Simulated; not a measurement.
Ar V, 14 electrons, occupied as [Ne] 3s2 3p2 (the NIST ground configuration).

All-electron calculation, scalar-relativistic Kohn-Sham, RPBE, spin-unpolarised, spherical densities, point nucleus. Program: a radial shooting solver on a logarithmic mesh with Libxc functionals.

Energy parts (eV):
total: -14260.387
kinetic: 14338.884
electron-nucleus: -33098.923
Hartree: 5289.211
exchange-correlation: -789.559

Orbitals (lengths in bohr, moments of r in powers of bohr):
orbital  occ.  eigenvalue (eV)     <r^2>
1s          2        -3191.946  0.009880
2s          2        -365.1858    0.2017
2p          6        -298.1864    0.1742
3s          2         -81.6278     1.797
3p          2         -65.4702     2.068
3d          0         -42.3366     2.677
4s          0         -31.2978     8.911

The highest occupied level is 3p at -65.470 eV. For comparison, the ionisation energy in NIST's Atomic Spectra Database is 74.8 eV (semi-empirical). In exact Kohn-Sham theory the highest level is minus the ionisation energy, but local and semilocal functionals leave it too shallow, through self-interaction and a potential that decays too fast; potentials with the right tail come closer. The density falls to 0.001 e/bohr^3 at r = 2.79 bohr.

Beside tabulated values, note that spin-unpolarised runs miss the spin-polarisation part of the exchange energy of open shells.

The run behind this took 0.06 s of wall time on one thread (processor not recorded).
